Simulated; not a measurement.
All-electron atom: At3+ in [Xe] 4f14 5d10 6s1.75 6p2 7p0.25 (fractional occupations, a model configuration). All-electron calculation, scalar-relativistic Kohn-Sham, PBE, spin-polarised, spherical densities, finite nucleus; open shells are filled with parallel spins first (spin-orbit coupling, left out, can overturn this in heavy ions); Fermi nuclear charge, rms radius 5.5391 fm. Program: a radial shooting solver on a logarithmic mesh with Libxc functionals.

Local quantities along the radius. ELF = 1/(1 + alpha^2) is the electron localisation function; alpha = (tau - tau_W)/tau_unif compares the Pauli kinetic energy density with that of the uniform gas (summed over spins). tau is taken from the large components.

```
   r/bohr * ELF (the largest magnitude, 1, reaches the edge; | marks zero)
0.0006925 |                                                      *
0.0009537 |                                                      *
 0.001313 |                                                      *
 0.001809 |                                                      *
 0.002511 |                                                      *
 0.003458 |                                                      *
 0.004761 |                                                      *
 0.006557 |                                                     *
  0.00903 |                                                   *
  0.01244 |                                          *
  0.01713 |                        *
  0.02358 |                  *
  0.03274 |                               *
  0.04509 |                                        *
  0.06209 |                               *
   0.0855 |                  *
   0.1177 |                                 *
   0.1622 |                                   *
   0.2233 |               *
   0.3075 |                                 *
   0.4269 |                                   *
   0.5879 |                *
   0.8096 |                                *
    1.115 |                                *
    1.535 |                    *
    2.114 |                            *
    2.912 |                   *
     4.01 |*
    5.567 |  *
    7.666 |*
    10.56 *
```

On this mesh the ELF has minima near r = 0.024, 0.086, 0.22, 0.59, 1.5 bohr, which separate the shells, and maxima near 0.045 (0.74), 0.14 (0.71), 0.36 (0.72), 0.95 (0.67), 2.5 (0.57).

Self-consistent cycle (total energy in hartree, residual of the potential): 1: -22830.74367, 2e+01; 2: -22852.57783, 1e+01; 3: -22857.73136, 1e+00; 4: -22857.52799, 8e-01; 5: -22857.57301, 3e-02; 6: -22857.58040, 1e-02; 7: -22857.58046, 2e-03; 8: -22857.58049, 1e-03; 9: -22857.58049, 5e-05; 10: -22857.58049, 3e-05; 11: -22857.58049, 6e-06; 12: -22857.58049, 8e-07; 13: -22857.58049, 3e-08; 14: -22857.58049, 1e-08.

Run time: the run behind this took 0.29 s of wall time on one thread of Arm Neoverse V2. The host was shared with other jobs, which can slow a run.
